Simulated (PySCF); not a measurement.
An unknown gives this computed stick spectrum. Method used: PySCF, TDDFT CAM-B3LYP/def2-SVPD, vertical, gas phase, core orbitals frozen in the response. Geometries: GFN2-xTB, one conformer each.

| state | ν̃ (cm⁻¹) | f | main configurations (H = HOMO, L = LUMO) |
| --- | --- | --- | --- |
| S1 | 43020 | 0.0024 | H→L+2 (40%), H→L (18%), H→L+1 (17%) |
| S2 | 55140 | 0.029 | H→L (57%), H→L+2 (24%) |
| S3 | 55870 | 0.0059 | H-1→L+1 (60%), H→L+1 (24%) |
| S4 | 56940 | 0.065 | H-1→L (62%), H→L+1 (9%) |
| S5 | 57850 | 0.011 | H-1→L+2 (32%), H→L+1 (10%), H-2→L (10%) |
| S6 | 58290 | 0.031 | H-1→L+2 (40%), H-1→L+1 (16%), H→L+1 (16%) |
| S7 | 59030 | 0.031 | H-2→L (47%), H-2→L+1 (18%) |
| S8 | 59720 | 0.0064 | H→L+3 (59%), H-2→L+2 (13%) |

Problem. Which candidate is it? All have the formula C5H9NSi.
A. `[C@@H](C(C#N)=C)(C)[SiH3]`
B. `[H]/N=C\[C@H]1C=CC[SiH2]1`
C. `C=C/N=C/C(=C)[SiH3]`
D. `C=CC(=C)/C=N/[SiH3]`

Solution. B. Its S1 lies at 5.33 eV; the nearest of the others has S1 at 5.95 eV. S1 is HOMO→LUMO+2 (40%), HOMO→LUMO (18%), HOMO→LUMO+1 (17%). Löwdin shares by element: HOMO nitrogen 48%, carbon 25% or more, hydrogen 8% or more (atoms not listed hold the other 19%); LUMO carbon 32% or more, silicon 20% (atoms not listed hold the other 49%). At the same level the other candidates give, for their lowest levels:
- `C=C/N=C/C(=C)[SiH3]`: 4.32 eV (f 0.000); 5.04 eV (f 0.857); 5.85 eV (f 0.001); 6.46 eV (f 0.016); 6.81 eV (f 0.021); T1 2.75 eV; HOMO -8.09, LUMO -0.85 eV
- `C=C(C#N)[C@H](C)[SiH3]`: 5.95 eV (f 0.271); 6.61 eV (f 0.016); 7.07 eV (f 0.043); 7.13 eV (f 0.007); 7.16 eV (f 0.012); T1 3.59 eV; HOMO -9.02, LUMO -0.38 eV
- `C=CC(=C)/C=N/[SiH3]`: 3.72 eV (f 0.000); 5.11 eV (f 0.274); 5.71 eV (f 0.003); 6.20 eV (f 0.156); 6.32 eV (f 0.105); T1 2.99 eV; HOMO -8.15, LUMO -0.60 eV
Triplets come from the Tamm–Dancoff approximation.

Timing: 4 timed runs behind this (TDDFT CAM-B3LYP/def2-SVPD; inputs of 16 atoms) needed 48 to 91 s of wall time each, on one thread of various Arm Neoverse and Intel Xeon processors (where recorded). Some hosts were shared with other jobs.
